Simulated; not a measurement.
The numbers below are computed, except where a source is named.
Task: Species: Am LVI. Configuration: [Kr] 4d4. Code: a radial shooting solver on a logarithmic mesh with Libxc functionals. Model: Dirac Kohn-Sham, exchange-only PBE, spin-unpolarised, spherical densities, finite nucleus; open shells fill j = l - 1/2 first; Fermi nuclear charge, rms radius 5.9048 fm.

Spin-orbit splittings of the eigenvalues, e(l+1/2) - e(l-1/2), with zeta = 2 splitting/(2l+1) and mean radii in bohr:

shell  occ.  splitting (eV)  zeta (eV)  <r> j=l-1/2  <r> j=l+1/2
2p        6            4498       2999      0.04331      0.05393
3p        6            1073      715.5       0.1299       0.1481
3d       10           215.6      86.25       0.1273       0.1326
4p        6           352.8      235.2       0.2757       0.3028
4d        4           71.10      28.44       0.2896       0.2968
5p        0               ?          ?       0.4814       0.5166

Estimate the 5p splitting.

Result: 153.5 eV (zeta = 102.4 eV).

The calculation behind this took 0.1 s of wall time on one thread (processor not recorded).
